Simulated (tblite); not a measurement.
Compound: C6H12BCl.
Atom-mapped SMILES: `[Cl:1][CH2:2][C@H:3]1[BH:4][CH2:5][CH2:6][CH2:7][CH2:8]1` (hydrogens: H9, H10 on C2; H11 on C3; H12 on B4; H13, H14 on C5; H15, H16 on C6; H17, H18 on C7; H19, H20 on C8)

Computed with GFN2-xTB (tblite), gas phase: L-BFGS steps from a force-field or distance-geometry start until the largest atomic force falls under 0.01 eV/Å.

Step 34: E = -673.4975 eV
```
atom  x, y, z in Å  |  force x, y, z in eV/Å
Cl1     3.5354   -0.2671    0.8551    0.034   0.010   0.017
C2      2.4124   -0.1788   -0.5399   -0.049  -0.021  -0.023
C3      1.0200    0.2642   -0.1111   -0.069   0.061  -0.044
B4      0.0317    0.6325   -1.2956   -0.009  -0.007  -0.019
C5     -1.4849    0.8237   -0.9076    0.080   0.028  -0.081
C6     -1.9670   -0.2016    0.1271    0.003  -0.007   0.021
C7     -1.0072   -0.2938    1.3083    0.005   0.012   0.031
C8      0.3846   -0.7394    0.8677   -0.031  -0.023   0.030
H9      2.4046   -1.1759   -0.9781   -0.037  -0.018  -0.023
H10     2.8589    0.5271   -1.2402   -0.023  -0.013   0.011
H11     1.1514    1.2030    0.4455   -0.021   0.032   0.030
H12     0.4136    0.7869   -2.3947    0.006   0.025   0.073
H13    -2.1621    0.8174   -1.7649    0.030  -0.037   0.001
H14    -1.5855    1.8229   -0.4667    0.026  -0.031   0.011
H15    -2.9656    0.0635    0.4800   -0.015   0.013   0.024
H16    -2.0386   -1.1800   -0.3515    0.002  -0.033  -0.017
H17    -1.4001   -1.0057    2.0398    0.031   0.014  -0.031
H18    -0.9412    0.6800    1.7986    0.012   0.013   0.002
H19     0.3074   -1.7151    0.3821    0.025  -0.007  -0.021
H20     1.0270   -0.8531    1.7431    0.000  -0.010   0.007
```

Step 35: E = -673.4989 eV
```
atom  x, y, z in Å  |  force x, y, z in eV/Å
Cl1     3.5381   -0.2651    0.8514    0.040   0.002   0.038
C2      2.4124   -0.1809   -0.5400   -0.065  -0.022  -0.038
C3      1.0200    0.2620   -0.1096   -0.068   0.069  -0.042
B4      0.0323    0.6407   -1.2907   -0.001  -0.028  -0.051
C5     -1.4881    0.8188   -0.9112    0.100   0.029  -0.069
C6     -1.9676   -0.2014    0.1300    0.002  -0.003  -0.005
C7     -1.0059   -0.2920    1.3103   -0.001   0.007   0.008
C8      0.3844   -0.7426    0.8680   -0.026  -0.006   0.021
H9      2.4017   -1.1781   -0.9767   -0.032  -0.041  -0.021
H10     2.8607    0.5203   -1.2436   -0.041   0.008   0.008
H11     1.1518    1.2002    0.4475   -0.014   0.040   0.042
H12     0.4218    0.8137   -2.3846   -0.006   0.031   0.072
H13    -2.1619    0.8017   -1.7720    0.049  -0.030   0.027
H14    -1.5942    1.8212   -0.4787    0.013  -0.027   0.007
H15    -2.9657    0.0656    0.4827   -0.017   0.014   0.033
H16    -2.0417   -1.1797   -0.3482    0.005  -0.048  -0.002
H17    -1.4000   -1.0010    2.0439    0.033   0.016  -0.029
H18    -0.9377    0.6839    1.7970    0.019  -0.006  -0.003
H19     0.3064   -1.7173    0.3797    0.010   0.002  -0.012
H20     1.0279   -0.8593    1.7419   -0.002  -0.008   0.014
```

Question: Estimate the geometry and energy of step 36. (The exact step hangs on the optimiser's Hessian estimate; all steps are aligned on step 35, rigid shifts and turns removed.)

Answer: E = -673.5004 eV, largest force 0.088 eV/Å
```
atom  x, y, z in Å  |  force x, y, z in eV/Å
Cl1     3.5413   -0.2628    0.8484    0.026  -0.007   0.037
C2      2.4113   -0.1839   -0.5405   -0.064  -0.016  -0.035
C3      1.0189    0.2599   -0.1088   -0.039   0.055  -0.015
B4      0.0329    0.6497   -1.2863    0.012  -0.040  -0.066
C5     -1.4905    0.8130   -0.9162    0.084   0.011  -0.025
C6     -1.9683   -0.2012    0.1331    0.003   0.001  -0.036
C7     -1.0041   -0.2896    1.3124   -0.007   0.001  -0.024
C8      0.3837   -0.7463    0.8681   -0.011   0.020   0.000
H9      2.3984   -1.1818   -0.9751   -0.028  -0.054  -0.012
H10     2.8623    0.5124   -1.2470   -0.061   0.027   0.002
H11     1.1517    1.1971    0.4499   -0.008   0.041   0.045
H12     0.4314    0.8478   -2.3719   -0.014   0.034   0.050
H13    -2.1613    0.7826   -1.7797    0.065  -0.018   0.042
H14    -1.6041    1.8184   -0.4926    0.004  -0.017  -0.003
H15    -2.9658    0.0682    0.4868   -0.003   0.013   0.029
H16    -2.0451   -1.1801   -0.3438    0.007  -0.051   0.020
H17    -1.3989   -0.9948    2.0485    0.026   0.011  -0.017
H18    -0.9329    0.6887    1.7948    0.023  -0.024  -0.007
H19     0.3050   -1.7198    0.3766   -0.009   0.015   0.002
H20     1.0291   -0.8668    1.7403   -0.007  -0.003   0.014
```

The energy changes by -0.0015 eV. The first-order estimate −F·Δx gives -0.0021 eV and the mean of the old and new forces, exact on a quadratic surface, -0.0015 eV. The step makes an angle of 81° with the force vector and moves no atom by more than 0.038 Å.

The cost below is that of the whole relaxation. Hardware: one thread, Arm Neoverse N1 (aarch64), shared host with 64 logical CPUs at a one-minute load of 56. Cost: 0.94 s.
